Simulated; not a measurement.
Reactions of `[OH][GeH2][NH][SiH3]`.

Program: an electronic-structure code. Geometries: PBE0-D4/def2-TZVP. ΔE: electronic, gas phase. CBS: MP2 limit from def2 TZ/QZ plus the TZ coupled-cluster correction, frozen cores. This one scheme is used for every species. Functionals use def2-TZVPP. Open shells (•) are unrestricted, without spin–orbit coupling. For Br, Ge outer-core shells are correlated without core-valence functions, which leaves a few kJ/mol of doubt a bond. Scalar relativity is left out up to krypton. Each species was taken in one conformer, which may not be the lowest.

| reaction | B2PLYP (kcal/mol) | ωB97X-V (kcal/mol) | PBE0-D4 (kcal/mol) | CCSD/CBS(def2) (kcal/mol) |
| --- | --- | --- | --- | --- |
| `[OH][GeH2][NH][SiH3]` → `[OH][GeH2]`• + `[NH][SiH3]`• | 96.3 | 99.9 | 96.1 | 101.2 |
| `[OH][GeH2][NH][SiH3]` + `[OH][Al]([OH])[Br]` → `[OH][Al]([Br])[O][SiH3]` + `[NH2][GeH2][OH]` | -11.1 | -10.4 | -9.4 | -11.1 |
| `[OH][GeH2][NH][SiH3]` + `NCF` → `[OH][GeH2][NH]CF` + `N[SiH3]` | 2.3 | 2.0 | 2.4 | 2.5 |
| `[OH][GeH2][NH][SiH3]` + `C[SiH](O)O` → `C[SiH](O)[O][GeH2][OH]` + `N[SiH3]` | -7.9 | -8.6 | -7.7 | -7.4 |
| `[OH][GeH2][NH][SiH3]` → `N[SiH3]` + `[OH][GeH]` | 28.4 | 32.8 | 31.7 | 31.1 |
| `[OH][GeH2][NH][SiH3]` + `C=C(O)Cl` → `C=C(Cl)O[SiH3]` + `[NH2][GeH2][OH]` | -6.1 | -5.6 | -5.0 | -5.8 |
| `[OH][GeH2][NH][SiH3]` + `N[SiH](O)Cl` → `[OH][GeH2][NH][SiH](O)Cl` + `N[SiH3]` | -1.1 | -1.5 | -1.7 | -1.1 |
| `[OH][GeH2][NH][SiH3]` + `BNC=C` → `BN([SiH3])C=C` + `[NH2][GeH2][OH]` | 8.7 | 8.1 | 8.1 | 7.7 |

(1) Give the CCSD(T)/CBS values in the same order. (Best estimate.)

Largest T1 diagnostic: 0.016, for `[OH][GeH]`.

Answers

(1) The calculation gave: 103.4, -10.5, 2.3, -7.4, 31.6, -5.8, -1.4, 7.3 kcal/mol.

Wall times of runs on species here (4 to 14 atoms): PBE0-D4/def2-TZVPP single point (18 runs), 0.6 to 4.1 s each on 2 to 4 threads, plus one NVIDIA H100 GPU for 3 of the runs; PBE0-D4/def2-TZVP vibrational analysis (14 runs), 14 s to 3.1 min each on 2 to 4 threads, plus one NVIDIA H100 GPU for one of the runs. They ran on various AMD EPYC, Arm Neoverse and Intel Xeon processors (where recorded). Some hosts and some GPUs were shared, and the program was a development build.
